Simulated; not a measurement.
Mean bond length (Å) of eight silicon and germanium compounds: PBE-D3(BJ) beside PBE0-D3(BJ), computed with an electronic-structure code for isolated molecules in the bases named; differences from unrounded values. The eight are the first of their class met in an unordered collection, after screening for sound electronic states; none was chosen by its value. Each level has its own optimised geometry.

```tsv
molecule	basis	PBE0-D3(BJ)	PBE-D3(BJ)	difference
CH₆BClO₂Si, SMILES C(B(O)O)[SiH2]Cl	def2-SVP	1.396	1.407	0.011
C2H9FSi2, SMILES C[SiH2][Si@H](C)F	def2-SVP	1.449	1.459	0.010
C₃H₇NSi, SMILES [SiH3]C1=NCC1	def2-SVP	1.383	1.394	0.010
B(Cl)(GeH3)(OMe) (CH6BClGeO), SMILES CO[B](Cl)[GeH3]	def2-SVP	1.452	1.463	0.010
FH₈NSi₃, SMILES N[SiH2][SiH2][SiH2]F	def2-SVP	1.590	1.601	0.011
Si(F)(NMe2) (C2H6FNSi), SMILES N(C)([Si]F)C (connectivity only; charge and spin as stated), neutral, multiplicity 1	def2-SVP	1.289	1.300	0.011
C4H9FSi, SMILES C[SiH](/C=C\F)C	def2-SVP	1.329	1.338	0.009
Si(F)2(H)(nPr) (C₃H₈F₂Si), SMILES CCC[SiH](F)F	def2-SVP	1.335	1.345	0.010
```

PBE-D3(BJ) lies below PBE0-D3(BJ) in 0 and above it in 8 of the eight; the mean signed difference is 0.010 and the largest 0.011 Å.
